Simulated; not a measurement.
The numbers below are computed, except where a source is named.
The roentgenium anion Rg- inside a hard spherical wall (all orbitals vanish at R), configuration held at [Rn] 5f14 6d10 7s2 and not refilled when levels cross. Level of theory: scalar-relativistic Kohn-Sham, LDA (Slater exchange, Perdew-Wang correlation), spin-polarised, spherical densities, point nucleus (a radial shooting solver on a logarithmic mesh with Libxc functionals). Eigenvalues in eV for spin up, with the zero of energy where the potential of the charges vanishes at infinity; a dash marks a level that is unbound or too diffuse for the functional's potential to be trusted. A positive occupied level is held by the wall or, in an anion where self-interaction has pushed it up, behind a barrier. The pressure on the wall is -dE/dV.

R (bohr) = 12: E (hartree) -45901.9289; kinetic (hartree) 61346.325; e(5f) -55.657; e(6p) -48.787; e(7s) -1.639; e(6d) 0.931; e(7p, empty) 3.932; e(7d, empty) 5.605; pressure (GPa) 0.00200
R (bohr) = 10: E (hartree) -45901.9282; kinetic (hartree) 61346.330; e(5f) -55.590; e(6p) -48.722; e(7s) -1.589; e(6d) 0.991; e(7p, empty) 4.465; e(7d, empty) 7.126; pressure (GPa) 0.0168
R (bohr) = 5: E (hartree) -45901.7670; kinetic (hartree) 61347.290; e(5f) -51.840; e(6p) -45.124; e(7s) 1.526; e(6d) 4.210; e(7p, empty) 11.701; e(7d, empty) 24.153; pressure (GPa) 19.6
R (bohr) = 4: E (hartree) -45901.2877; kinetic (hartree) 61349.679; e(5f) -46.195; e(6p) -39.926; e(7s) 6.865; e(6d) 9.009; e(7p, empty) 20.967; e(7d, empty) 41.174; pressure (GPa) 137
R (bohr) = 3: E (hartree) -45898.7687; kinetic (hartree) 61360.704; e(5f) -30.351; e(6p) -26.112; e(7s) 25.985; e(6d) 23.469; e(7p, empty) 51.612; e(7d, empty) 88.339; pressure (GPa) 1440
R (bohr) = 2.5: E (hartree) -45893.8309; kinetic (hartree) 61381.256; e(5f) -12.006; e(6p) -10.413; e(7s) 55.173; e(6d) 42.455; e(7p, empty) 95.174; e(7d, empty) 147.08; pressure (GPa) 6130
R (bohr) = 2: E (hartree) -45877.4004; kinetic (hartree) 61446.869; e(5f) 25.665; e(6p) 24.782; e(7s) 133.68; e(6d) 88.513; e(7p, empty) 201.95; e(7d, empty) 278.63; pressure (GPa) 34900

Cost: 7 timed runs behind this took 0.68 to 0.89 s of wall time each (median 0.73 s), on one thread (processor not recorded).
